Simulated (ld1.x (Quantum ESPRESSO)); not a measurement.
Pseudopotential generation for Ba (Z = 56): RRKJ, LDA (PZ), non-relativistic.

Ba, norm-conserving RRKJ (Kleinman–Bylander form), made with ld1.x (Quantum ESPRESSO) 7.5 (LDA (PZ), non-relativistic). Core [Kr] 4d10 5s2, reference 5p6 5d0 6s1.75 6p0 (charge +0.25). Waves: 6s (bound): rc 4.00 bohr; 5d (bound, empty): rc 3.20 bohr; 5p (bound): rc 2.80 bohr. Local part: the p channel. Core correction: Bessel-smoothed model core inside 2.05 bohr. rho0 = 0.01.

(1) Is a potential produced?

Results:

(1) No. ld1.x (Quantum ESPRESSO) 7.5 stopped with "compute_chi: n is too large": the Bessel-function wave could not be built (negative determinant in compute_phi), and the routine for χ then failed on it.

The run behind this lasted 0.09 s of wall time on one thread (processor not recorded).
